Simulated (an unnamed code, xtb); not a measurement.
Two structures of Al2H2OSn

Structure I is `[O]1[AlH][Sn][AlH]1`, a singlet and structure II is a singlet given by its coordinates. Both are isolated molecules in the gas phase, relaxed with BLYP-D3(BJ)/def2-SVP.

I (Å):

```xyz
6

Al   -0.8905    1.0192    0.1893
Al   -1.9146   -0.7094    2.1993
O    -0.7196   -0.5762    0.9135
Sn   -3.0315    1.9027    1.8674
H     0.0787    1.4250   -1.0225
H    -1.9926   -2.0712    3.0429
```

II (Å):

```csv
atom,x (Å),y (Å),z (Å)
Al,-1.8043,-0.0797,0.7594
Al,-1.8590,3.3570,0.3384
O,-1.8474,1.6309,0.5316
Sn,-1.1646,-2.3380,1.7314
H,-0.0631,-0.8507,1.1064
H,-1.7767,-0.6957,2.5942
```

Close contacts (Å): Al1–O3 1.73, Al1–Sn4 2.54, Al2–O3 1.74, Al1–H5 1.94, Al1–H6 1.94, Sn4–H5 1.95, Sn4–H6 1.95.

Task: Estimate E(II) − E(I) at the level CCSD(T)/def2-SVP + ΔMP2/def2-TZVPP.

Result: Calculated at CCSD(T)/def2-SVP + ΔMP2/def2-TZVPP: E(II) − E(I) = −30.7 kJ/mol, so structure II lies lower.

The same difference at several levels:

| level | geometry | E(II) − E(I) (kJ/mol) | departure from the last row (kJ/mol) | job, with rough time for the two |
| --- | --- | --- | --- | --- |
| BLYP-D3(BJ)/def2-SVP | BLYP-D3(BJ)/def2-SVP | −34.2 | −3.5 | optimisation, 78 s |
| HF/def2-SVP | BLYP-D3(BJ)/def2-SVP | +9.3 | +40.0 | part of the CCSD(T) run |
| MP2/def2-SVP | BLYP-D3(BJ)/def2-SVP | −17.1 | +13.6 | part of the CCSD(T) run |
| CCSD(T)/def2-SVP | BLYP-D3(BJ)/def2-SVP | −26.6 | +4.1 | single point |
| CCSD(T)/def2-SVP + ΔMP2/def2-TZVPP | BLYP-D3(BJ)/def2-SVP | −30.7 |  | single point, 41 s |

HF/def2-SVP puts the two in the other order. The largest departure from CCSD(T)/def2-SVP + ΔMP2/def2-TZVPP is that of HF/def2-SVP, 40.0 kJ/mol. Levels run at GFN2-xTB geometries aren't shown. The last row adds to CCSD(T) the change of the MP2 difference between the two basis sets, here −4.1 kJ/mol.

With harmonic frequencies from BLYP-D3(BJ)/def2-SVP (ideal gas, rigid rotor, one conformer each, 298.15 K, 1 atm): on the last row, ΔE + ΔZPE = −35.9 kJ/mol. A mode under 50 cm⁻¹ makes harmonic enthalpies and free energies unreliable, so none is given.

The correlated steps freeze 15 core orbitals; the filled d shell of Sn is correlated, in a basis made for valence electrons. Atoms past krypton carry core potentials in the def2 sets and no spin–orbit term is included. Codes used: unnamed code; the last row on 1 thread of Arm Neoverse V1 on a shared host.

Hardware: 14 timed runs behind this (inputs of 6 atoms), on one thread of Arm Neoverse V1. The machines were shared, and the unnamed code was a development build.
